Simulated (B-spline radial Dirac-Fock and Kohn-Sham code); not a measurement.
Elastic scattering of 161 eV positrons by the Np atom

Model: relativistic (Dirac) partial waves in the static field of the Dirac-Fock atom, without polarisation or absorption potentials. Program: a radial B-spline solver. Below a few hundred eV the neglected polarisation potential matters, most of all at small angles.

Input of the calculation (task.json; shells as n, l, electrons):

```json
{"items": [{
  "Z": 93,
  "q": 0,
  "cfg": [[1, 0, 2], [2, 0, 2], [2, 1, 6], [3, 0, 2], [3, 1, 6], [3, 2, 10], [4, 0, 2], [4, 1, 6], [4, 2, 10], [4, 3, 14], [5, 0, 2], [5, 1, 6], [5, 2, 10], [5, 3, 4], [6, 0, 2], [6, 1, 6], [6, 2, 1], [7, 0, 2]],
  "A": 237,
  "rrms": 5.7436,
  "do": "elastic",
  "energies": [[161.0, 1]],
  "theta": [0, 10, 20, 30, 40, 50, 60, 70, 80, 90, 100, 110, 120, 130, 140, 150, 160, 170, 180]
}]}
```

Run with: `python xray2_run.py task.json out`

```
θ (°)  dσ/dΩ (Å²/sr)
    0           57.6
   10           19.7
   20           3.44
   30           1.13
   40          0.547
   50          0.324
   60          0.214
   70          0.151
   80          0.114
   90         0.0891
  100         0.0726
  110         0.0611
  120         0.0529
  130         0.0470
  140         0.0428
  150         0.0398
  160         0.0378
  170         0.0367
  180         0.0363
```

The total elastic cross section is 8.31 Å², the first transport cross section 1.26 Å² and the second, weighted with (3/2) sin²θ, 2.18 Å². The mean deflection is ⟨1 − cos θ⟩ = 0.152, and 4.2 % of the collisions scatter beyond 90°.
